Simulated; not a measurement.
The first iterations of a band of GaH3O + H2 (7 atoms, charge 0, multiplicity 1).

Level of theory: RKS B3LYP-D4/def2-SVP.

```
movable images  : 5
climbing image  : yes
spring          : 5.0 eV/Å²
optimiser       : quadratic models (default)
start path      : through a guess of the saddle point
force threshold : 0.05 eV/Å
iteration limit : 60
end points      : relaxed
```

First end point:

```xyz
7
Properties=species:S:1:pos:R:3
Ga -0.052 -0.350 0.037
O -0.005 -0.507 1.828
H -0.871 -0.507 2.257
H 1.366 -0.359 -0.613
H -1.456 -0.242 -0.657
H 0.118 2.693 0.903
H 0.139 2.134 1.420
```

Last end point:

```xyz
7
Properties=species:S:1:pos:R:3
Ga 0.010 0.478 -0.227
O -0.008 0.110 1.944
H -0.881 -0.214 2.211
H 1.355 -0.245 -0.614
H -1.370 -0.257 -0.476
H -0.006 2.059 -0.101
H 0.139 0.931 2.438
```

| iteration | highest image above the first end (eV) | largest band force component (eV/Å) |
| --- | --- | --- |
| 1 | 1.432 | 3.032 |
| 2 | 0.930 | 1.682 |

Question: Does the band converge within its limit, and where does its top end?

Answer: It converged. It ended after 8 iterations with the highest image 0.876 eV above the first end. A vibrational analysis at the climbing image gives one clearly imaginary mode, 1211i cm⁻¹: a first-order saddle point. The orbitals stay closed-shell, which can raise the energy where a bond breaks towards radicals; this wasn't checked here.

The run took 99 s on 1 thread of Arm Neoverse V1, on a shared host, peak memory 0.14 GiB.
